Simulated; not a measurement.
Reaction (cleavage of the B–Ga bond): `[BH2][GaH][O]CC` + `C=CS` → `BSC=C` + `CC[O][GaH2]`

Program: an electronic-structure code. Geometries: PBE0-D4/def2-TZVP. ΔE: electronic, gas phase. CCSD(T)/CBS adds triple-zeta CCSD(T) − MP2 to the extrapolated MP2 energy (def2 sets, frozen cores). This one scheme is used for every species. Functionals use def2-TZVPP. B3LYP here is the variant with VWN-RPA as its local correlation; programs differ in this. For Ga outer-core shells are correlated without core-valence functions, which leaves a few kJ/mol of doubt a bond. Scalar relativity is left out up to krypton. Each species was taken in one conformer, which may not be the lowest.

`[BH2][GaH][O]CC`:

```xyz
13

B     1.315   -1.530   -2.579
Ga    1.231   -0.792   -0.639
O    -0.423   -0.448   -0.043
C    -0.699    0.091    1.226
C    -1.203    1.513    1.114
H     1.433   -0.805   -3.523
H     1.265   -2.703   -2.810
H     2.352   -0.480    0.422
H    -1.464   -0.534    1.704
H     0.188    0.064    1.877
H    -2.080    1.555    0.464
H    -1.480    1.905    2.097
H    -0.434    2.165    0.690
```

`C=CS`:

Cartesian coordinates in Å:
```
C -0.834 0.766 -0.143
C 0.251 0.002 -0.126
S 0.409 -1.434 0.863
H -1.707 0.546 0.462
H -0.872 1.644 -0.774
H 1.111 0.244 -0.739
H 1.642 -1.768 0.458
```

`BSC=C`:

Cartesian coordinates in Å:
```
B 1.650 1.260 -0.367
S 1.125 -0.304 0.233
C -0.622 -0.289 0.057
C -1.380 -1.314 0.418
H 0.858 2.054 -0.774
H 2.823 1.463 -0.337
H -1.037 0.619 -0.368
H -0.959 -2.219 0.842
H -2.456 -1.272 0.295
```

`CC[O][GaH2]`:

```xyz
11

C     0.328    1.032    0.716
C    -0.947    0.246    0.504
O    -0.851   -0.833   -0.387
Ga    0.520   -1.462   -1.332
H     0.150    1.847    1.422
H     1.124    0.402    1.122
H     0.688    1.471   -0.219
H    -1.298   -0.142    1.469
H    -1.732    0.920    0.135
H     1.924   -0.785   -1.250
H     0.094   -2.697   -2.181
```

**Question.** Is it downhill or uphill in electronic energy at CCSD(T)/CBS, and by how much? (Best estimate.)

**Answer.** Computed: Downhill: ΔE = -1.19 eV.

**Question.** What do these levels give: r2SCAN-D4, B3LYP-D4, ωB97X-V, ωB97M-V, B2PLYP, B3LYP, HF/def2-TZVPP, MP2/def2-TZVPP, CCSD(T)/def2-TZVPP, SCS-MP2/def2-QZVPP, HF/CBS(def2), MP2/CBS(def2)? (Best estimate.)

**Answer.** The program gave: r2SCAN-D4 -1.29, B3LYP-D4 -1.23, ωB97X-V -1.20, ωB97M-V -1.24, B2PLYP -1.23, B3LYP -1.19, HF/def2-TZVPP -1.11, MP2/def2-TZVPP -1.28, CCSD(T)/def2-TZVPP -1.21, SCS-MP2/def2-QZVPP -1.22, HF/CBS(def2) -1.12, MP2/CBS(def2) -1.26 eV.

Largest T1 diagnostic among the species: 0.014.

The D4 term adds −0.04 eV with B3LYP and −0.02 eV with PBE0; it sums over pairs of atoms, weighted by their polarisabilities, and B3LYP, whose exchange is more repulsive, gets the larger term. In def2-TZVPP, CCSD(T) changes the Hartree–Fock value by −0.09 eV (the triples alone add −0.05 eV) and MP2 changes it by −0.17 eV.

Wall-clock times of runs on species here (7 to 13 atoms): PBE0-D4/def2-TZVPP single point (4 runs), 0.75 to 5.5 s each on 2 to 4 threads, plus one NVIDIA H100 GPU for one of the runs; r2SCAN-D4/def2-TZVPP single point (4 runs), 1.1 to 6.5 s each on 2 to 4 threads, plus one NVIDIA H100 GPU for one of the runs; wB97X-V/def2-TZVPP single point (4 runs), 1.9 to 8.5 s each on 2 to 4 threads, plus one NVIDIA H100 GPU for one of the runs; MP2/def2-QZVPP single point (3 runs), 7 to 35 s each on 2 to 4 threads, plus one NVIDIA H100 GPU for one of the runs; CCSD(T)/def2-TZVPP single point (4 runs), 6 s to 6.7 min each on 2 to 4 threads, plus one NVIDIA H100 GPU for one of the runs; CCSD(T)/def2-QZVPP single point, 5.6 min on 4 threads. They ran on various AMD EPYC and Intel Xeon processors (where recorded). Some hosts and some GPUs were shared, and the program was a development build.
